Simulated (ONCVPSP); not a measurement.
Cutoff test, iron, ONCV

ONCVPSP 4.0.1 input, shortened (lines: element, Z, core and valence counts, functional; n l f; lmax; l rc ep ncon nbas qcut; lloc lpopt rc5 dvloc0; l nproj debl; icmod fcfact rcfact), LDA (Perdew-Wang 92), scalar-relativistic:

```
  Fe 26.00    3    4  -001012      upf
    1    0    2.00
    2    0    2.00
    2    1    6.00
    3    0    2.00
    3    1    6.00
    3    2    6.00
    4    0    2.00
    2
    0    1.16    0.00    4    8    9.20
    1    0.80    0.00    4    8   11.00
    2    1.20    0.00    4    8   12.90
    4    3    0.56    2.00
    0    2    3.40
    1    2    1.00
    2    2    1.20
    3    3.00    1.45
```

In the p channel the program set the typed energies aside and used -2.202, 0.250 Ha.

Task: For each optimised wave give the share of its norm inside rc, the residual kinetic energy above qcut (Ha) and the cutoffs (Ha) for errors of 10, 1, 0.1 and 0.01 mHa per electron.

Result:

```
         wave  norm inside rc  residual KE  10 mHa  1 mHa  0.1 mHa  0.01 mHa
           3s           0.876      6.5e-05    26.3   34.2     40.7     120.0
           4s           0.031      1.9e-05    14.4   29.1     37.2      46.9
           3p           0.483      7.0e-04    24.6   56.4    244.5     320.2
p projector 2           0.043      9.9e-05    19.2   27.1     60.2     346.1
           3d           0.642      3.9e-06    54.2   64.9     73.3      80.2
d projector 2           0.119      3.5e-06    50.3   62.8     72.7      79.9
```

The occupied waves need 65 Ha and 244 Ha for 1 and 0.1 mHa.

Time and hardware: the ONCVPSP run behind this took 3.2 s of wall time on one thread (processor not recorded).
